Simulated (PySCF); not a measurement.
**Po: ionisation energy**

Po [Xe] 4f14 5d10 6s2 6p4 (3P) → Po⁺ [Xe] 4f14 5d10 6s2 6p3 (4S), as a difference of total energies. All numbers are calculated (PySCF 2.14, the spin-free X2C one-electron Hamiltonian (Gaussian nucleus), in aug-cc-pwCVTZ-DK3). Correlated levels: valence: [Xe] 4f14 5d10 frozen; valence and next inner shell: [Kr] 4d10 4f14 frozen. The calculations carry no spin-orbit coupling.

```tsv
method	ionisation energy (eV)
UHF	7.280
PBE	8.327
PBE0	8.306
r2SCAN	8.269
MP2 (valence)	7.935
MP2 (valence and next inner shell)	8.098
SCS-MP2 (valence and next inner shell)	8.097
```

Estimate what LDA gives.

8.633 eV, closest to PBE among the rows shown.

Estimate what SCS-MP2 (valence) gives.

7.997 eV, closest to MP2 (valence) among the rows shown.

Spin-orbit coupling is strong in these open shells (close to jj coupling). The scalar numbers leave it out and a first-order estimate fails, so it can dominate the gap to the real levels.

Errors of the correlated levels include the incompleteness of this basis and the frozen core.

For comparison: 8.418 eV (measured; NIST Atomic Spectra Database, ionization energies).
